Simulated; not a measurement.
Question: These are the eigenvalues of the occupied orbitals of an atom or ion with whole-number occupations (hartree). All-electron calculation, non-relativistic Kohn-Sham, LB94 model potential, spin-polarised, spherical densities, point nucleus. Program: a radial shooting solver on a logarithmic mesh with Libxc functionals.

| orbital | eigenvalue |
|---|---|
| 1s up | -5878.563 |
| 1s down | -5878.563 |
| 2s up | -1068.273 |
| 2s down | -1068.272 |
| 2p up | -1041.410 |
| 2p down | -1041.410 |
| 3s up | -291.3052 |
| 3s down | -291.3046 |
| 3p up | -277.4020 |
| 3p down | -277.4013 |
| 3d up | -251.2910 |
| 3d down | -251.2904 |
| 4s up | -84.24639 |
| 4s down | -84.24580 |
| 4p up | -77.30282 |
| 4p down | -77.30220 |
| 4d up | -64.20838 |
| 4d down | -64.20779 |
| 4f up | -45.72092 |
| 4f down | -45.72036 |
| 5s up | -21.57003 |
| 5s down | -21.56890 |
| 5p up | -18.48951 |
| 5p down | -18.48854 |
| 5d up | -12.85558 |
| 5d down | -12.85490 |
| 5f up | -5.54064 |
| 5f down | -5.54008 |
| 6s up | -4.08637 |
| 6s down | -4.08444 |
| 6p up | -3.00127 |
| 6p down | -3.00119 |
| 6d down | -1.25355 |
| 6d up | -1.24508 |
| 7s down | -0.55074 |
| 7s up | -0.52911 |
| 7p up | -0.30838 |

Which element is it, and in what charge state? The configuration may be excited. Open shells, if any, are filled with parallel spins first.

Answer: Z = 115, moscovium, charge 0: Mc in [Rn] 5f14 6d10 7s2 7p3. The list shows which subshells hold electrons but not how many an open one holds; the 1s level, -5878.6 hartree, gives Z - s = 108.4 by -(Z - s)^2/2, which with screening narrows Z to a few neighbours, and the depths of the outer levels then fix element, charge and occupations together.

The run behind this took 5 s of wall time on one thread (processor not recorded).
